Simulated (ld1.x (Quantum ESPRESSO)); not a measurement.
## Pseudopotential generation for polonium (Po): RRKJ, LDA (PZ), scalar-relativistic.

polonium (Po), norm-conserving RRKJ (Kleinman–Bylander form), made with ld1.x (Quantum ESPRESSO) 7.5 (LDA (PZ), scalar-relativistic). Core [Xe] 4f14, reference 5d10 6s1.5 6p4.5. Waves: 6s (bound): rc 1.80 bohr; 6p (bound): rc 0.95 bohr; 5d (bound): rc 1.85 bohr. Local part: all-electron potential smoothed inside 0.80 bohr (lloc = -1). Core correction: a·sin(br)/r model core, default radius (core density twice the valence density).

Does the generator finish with these settings?

No. ld1.x (Quantum ESPRESSO) 7.5 stopped with "compute_chi: n is too large": the Bessel-function wave could not be built (negative determinant in compute_phi), and the routine for χ then failed on it. The 6p radius of 0.95 bohr lies inside the outermost node of the all-electron wave at 1.10 bohr.

The calculation behind this lasted 0.64 s of wall time on one thread (processor not recorded).
